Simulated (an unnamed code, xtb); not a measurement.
Isomer energy: GFN2-xTB against PBE0-D3(BJ) for 6 period-2 species (kcal/mol; each level at its own relaxed geometries; xtb for GFN2-xTB; the unnamed code for the rest; where no basis is named, def2-TZVP; DFT functionals carry a dispersion term only where D3 is named).

```
species                                                                quantity  GFN2-xTB  PBE0-D3(BJ)  GFN2-xTB − PBE0-D3(BJ)
-----------------------------------  ------------------------------------------  --------  -----------  ----------------------
[C2H8N]+ (SMILES CC[NH3+]), singlet          C[NH2+]C (C2v) above CC[NH3+] (Cs)      -1.9          4.4                    -6.3
C3H4O, singlet                                   OC1=CC1 (Cs) above CC=C=O (Cs)      37.7         41.8                    -4.1
C4H3N, singlet                             C1=CC12C=N2 (Cs) above CC#CC#N (C3v)      64.7         67.7                    -3.0
C5H10, singlet                                 CCC1CC1 (C1) above C=C(C)CC (C1)      -2.2          4.9                    -7.1
C5H6, singlet                                 C#CC1CC1 (Cs) above C=C=CC=C (Cs)      -4.6          9.6                   -14.2
C3H5BN (charge +1), singlet          B[NH+]=c1cc1 (Cs) above B1C=CC=[NH+]1 (Cs)      17.3         25.9                    -8.6
```

Over these rows GFN2-xTB lies above PBE0-D3(BJ) in 0 and below it in 6. Mean signed difference -7.22 kcal/mol (median -6.70), mean absolute 7.22 kcal/mol. Range: -14.2 (C5H6, singlet) to -3.0 (C4H3N, singlet); nearest: C4H3N, singlet.

Energies are electronic, between relaxed structures, without zero-point terms. PBE0-D3(BJ) is itself an approximate functional, so these are differences between two approximations. How the rows were picked: each rests on the lowest structure that PBE0-D3(BJ) found for a species, and only if it has the bonds drawn (isomer and cluster sets apart). 27 such values of this class stand on points that pass the checks (modes over 15 cm⁻¹, clear bonding, no singlet with degenerate open orbitals and, where defined, T1 under 0.022 for singlets or 0.03 for open shells and <S²> within 0.1 of the pure value); species with a large T1 in CCSD(T) are not taken. For 22 of them GFN2-xTB reaches like points (same bonds, angles within 12°, torsions within 30°, angle sums at three-coordinate atoms within 8°) that pass too; the other 5 are left out, so the spread may be understated. These 6, one a species, are a random draw from those not tabulated elsewhere. Differences are taken before rounding.
